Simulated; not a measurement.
Question: Name a neutral molecule of C, N, O, Sn and H with HOMO–LUMO gap (B3LYP/def2-TZVPP) between 5.40 and 5.70 eV and LUMO energy (B3LYP/def2-TZVPP) between -0.50 and -0.20 eV (PBE0-D4/def2-TZVP geometry).

Answer: `C[N](C)[SnH2][OH]` (5.54 eV, -0.46 eV). Other molecules can fit too; these were computed, each in one conformer that needn't be the lowest.

B3LYP here is the variant with VWN-RPA as its local correlation; programs differ in this.

Wall-clock time of a run on this molecule: PBE0-D4/def2-TZVP relaxation, 16 s. It ran on one NVIDIA H100 GPU, with 2 threads of AMD EPYC 7R13. Shared host and GPU; development build.
